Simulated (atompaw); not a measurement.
**LDA (PW92) PAW (atompaw) dataset for copper (Cu), scalar-relativistic all-electron reference.**

copper (Cu), PAW, made with atompaw 4.2.0.5 (LDA (PW92), scalar-relativistic). Core [Ne], reference 3s2 3p6 3d9.5 4s0 4p0 (charge +1.5). Waves: 3s (bound): rc 1.20 bohr; 4s (bound, empty): rc 1.30 bohr; 3p (bound): rc 0.85 bohr; 4p (bound, empty): rc 1.30 bohr; 3d (bound): rc 0.85 bohr; 3d channel at 1.05 Ry: rc 1.30 bohr. Local part: troulliermartins scheme with l = 3 at 0 Ry, radius 0.95 bohr. Core correction: smooth core density matched at 0.75 bohr. Augmentation charge: gaussian compensation charge, radius 1.10 bohr; PAW radius 1.30 bohr; waves and projectors: custom polynom gramschmidtortho.

All-electron outer shells of the reference configuration (LDA (PW92), scalar-relativistic, ld1.x):

```csv
shell,level (eV),outermost node (bohr),outermost maximum (bohr)
2p,-932.99,–,0.16
3s,-130.83,0.29,0.61
3p,-88.69,0.26,0.62
3d,-21.54,–,0.60
4s,-17.11,0.88,2.03
4p,-10.74,0.96,2.48
```

(1) Does the generator finish with these settings?

## Answers

(1) No. atompaw 4.2.0.5 stopped with "atompaw: The overlap operator has at least one negative eigenvalue!": the overlap operator built from these waves and projectors is not positive definite.

Run time: the atompaw run behind this lasted 2.7 s of wall time on one thread (processor not recorded).
